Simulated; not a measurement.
An input meant for Al₂N₂ (charge 0, singlet).

```yaml
crystal:
  periodic: [false, false, false]
  atoms:
    - {symbol: Al, position_ang: [1.531075, -0.902149, -0.678351]}
    - {symbol: Al, position_ang: [-1.531002, 0.902275, 0.678363]}
    - {symbol: N, position_ang: [0.371658, 0.357988, 0.362703]}
    - {symbol: N, position_ang: [-0.371741, -0.358115, -0.362715]}
basis:
  gaussian: {orbitals: pcseg-2}
total_charge: -2
hamiltonian: {xc: {name: r2SCANh}}
scf: {lower_state_search: full}
output: {forces: true}
```

```sh
$ dft run in.yaml --threads 4 --pin off --events-out ev --progress --plain --max-ram 3916MiB
```

Output, abridged:

```
Functional definition: r2SCANh
  name "r2SCANh"
  cite "Bursch, Neugebauer, Ehlert & Grimme, J. Chem. Phys. 156, 134105 (2022) doi:10.1063/5.0086040"
  cite "Furness, Kaplan, Ning, Perdew & Sun, J. Phys. Chem. Lett. 11, 8208 (2020) doi:10.1021/acs.jpclett.0c02405"
  cite "Furness, Kaplan, Ning, Perdew & Sun, J. Phys. Chem. Lett. 11, 9248 (2020) doi:10.1021/acs.jpclett.0c03077"
  parent r2scan
  parameter a = 0.1
  parameter k0 = 0.174
  parameter k1 = 0.065
  parameter a1 = 4.9479
  exchange = (1 - a)*r2scan_x(k0 = k0, k1 = k1, a1 = a1) + a*exact_x
  correlation = r2scan_c
824 factors; their error is unknown
mean field evaluation 1: about -16134.3423 eV, gradient 9.5e1 eV
mean field evaluation 2: about -15919.3030 eV, gradient 3.0e2 eV
mean field evaluation 4: about -16158.7173 eV, gradient 4.4e1 eV
mean field evaluation 8: about -16166.4514 eV, gradient 8.8e-1 eV
mean field evaluation 16: about -16166.4612 eV, gradient 1.4e-2 eV
mean field evaluation 32: about -16166.0752 eV, gradient 6.4e0 eV
mean field evaluation 64: about -16166.3524 eV, gradient 1.1e-1 eV
mean field evaluation 96: about -16166.5262 eV, gradient 7.5e-1 eV
mean field evaluation 128: about -16138.3126 eV, gradient 6.6e1 eV
mean field evaluation 160: about -16155.5827 eV, gradient 1.6e1 eV
mean field -16166.52899448 eV, -594.1089824801 hartree, gradient 1.7e-5 eV, S^2 0.000000; 12 other end points of the search recorded, 0 dependent functions left out
the calculation of the forces begins
reference -16166.52900203 eV, -594.1089827578 hartree; 21, 21 occupied and 107, 107 virtual orbitals, 824 factors
WARN: the results are in doubt because the forces break the atoms' symmetry
Total energy: -16166.52900203 eV, -594.1089827578 hartree
Atom 0 at     1.531075    -0.902149    -0.678351 Å, force    -0.465798    -0.390206    -0.400964 eV/Å
Atom 1 at    -1.531002     0.902275     0.678363 Å, force     0.465606     0.389842     0.400842 eV/Å
Atom 2 at     0.371658     0.357988     0.362703 Å, force    -0.782831     1.982904     1.737316 eV/Å
Atom 3 at    -0.371741    -0.358115    -0.362715 Å, force     0.783023    -1.982540    -1.737194 eV/Å
Dipole moment:     0.000041    -0.000023    -0.000017 e Å
In doubt: the forces break the atoms' symmetry
```

In this input the charge is far from what the species holds (-2 typed, 0 meant). Self-consistency was reached. The result belongs to that input, not to the species as meant.

A multiply charged anion in the gas phase is held together partly by the finite basis. The highest occupied level of an anion often lies above zero with these methods, and sets without diffuse functions describe the outer electron poorly. The program marks the result for the charge -2 singlet as doubtful (asymmetric forces).

Timing: the calculation behind this (4 atoms in its input) took 8 s (wall time) on 4 threads of Intel Xeon Platinum 8581C. The host was shared, and the program was a development build.
